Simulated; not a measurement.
The numbers below are computed, except where a source is named.
Valence configurations of U II (all share [Rn]). Code: a radial shooting solver on a logarithmic mesh with Libxc functionals. Model: Dirac Kohn-Sham, BLYP, spin-unpolarised, spherical densities, finite nucleus; open shells fill j = l - 1/2 first; Fermi nuclear charge, rms radius 5.8571 fm. Energies are relative to 5f3 7s2; eigenvalues in eV.

valence          E (eV)  e(5f5/2)  e(6d3/2)  e(7p1/2)  e(7p3/2)  e(7s1/2)
5f3 7s2           0.000   -10.584         -         -         -    -9.785
5f3 7s1.5 7p0.5   1.696   -11.046         -    -6.644         -   -10.059
5f2.5 6d0.5 7s2   1.106   -12.174    -9.421         -         -   -10.045
5f4 7s1           0.762    -6.513         -         -         -    -8.684
5f2 6d1 7s2       2.764   -13.836    -9.946         -         -   -10.292
5f1 6d2 7s2       7.859   -17.328   -10.994         -         -   -10.746
5f3 6d2           2.363    -7.964    -7.185         -         -         -
5f2 7s1.5 7p1.5   8.341   -16.792         -    -7.800         -   -11.688
5f3 7s1 7p1       3.416   -11.498         -    -6.862         -   -10.323
7s1.5 7p3.5      39.375         -         -   -10.371    -8.522   -15.243

NIST lists [Rn] 5f3 7s2 as the ground configuration; this level of theory agrees among the configurations tried. The energies are those of spherical spin-averaged densities, not of single terms.

Timing: 10 timed runs behind this took 0.24 to 0.28 s of wall time each (median 0.27 s), on one thread (processor not recorded).
